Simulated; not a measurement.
The numbers below are computed, except where a source is named.
Problem. These are the eigenvalues of the occupied orbitals of an atom or ion with whole-number occupations (hartree). Code: a radial shooting solver on a logarithmic mesh with Libxc functionals. Model: scalar-relativistic Kohn-Sham, BLYP, spin-polarised, spherical densities, finite nucleus; Fermi nuclear charge, rms radius of each element as measured or else 0.836 A^(1/3) + 0.57 fm.

| orbital | eigenvalue |
|---|---|
| 1s up | -6095.894 |
| 1s down | -6095.885 |
| 2s up | -1213.179 |
| 2s down | -1213.174 |
| 2p up | -947.0291 |
| 2p down | -947.0232 |
| 3s up | -324.2584 |
| 3s down | -324.2374 |
| 3p up | -252.5899 |
| 3p down | -252.5674 |
| 3d up | -203.7774 |
| 3d down | -203.7584 |
| 4s up | -93.78234 |
| 4s down | -93.76489 |
| 4p up | -70.52075 |
| 4p down | -70.50472 |
| 4d up | -51.91972 |
| 4d down | -51.90186 |
| 4f up | -33.86591 |
| 4f down | -33.84251 |
| 5s up | -27.23761 |
| 5s down | -27.17897 |
| 5p up | -19.60530 |
| 5p down | -19.53550 |
| 5d up | -12.98887 |
| 5d down | -12.90768 |
| 6s up | -8.85414 |
| 5f up | -6.83269 |
| 5f down | -6.73701 |
| 6p up | -6.70024 |
| 6p down | -6.59885 |

Which element is it, and in what charge state? The configuration may be excited. Open shells, if any, are filled with parallel spins first.

Solution. Z = 106, seaborgium, charge +10: Sg10+ in [Xe] 4f14 5d10 5f12 6s1 6p5. The list shows which subshells hold electrons but not how many an open one holds; the 1s level, -6095.9 hartree, gives Z - s = 110.4 by -(Z - s)^2/2, which with screening and relativity narrows Z to a few neighbours, and the depths of the outer levels then fix element, charge and occupations together.

Run time: the calculation behind this took 0.33 s of wall time on one thread (processor not recorded).
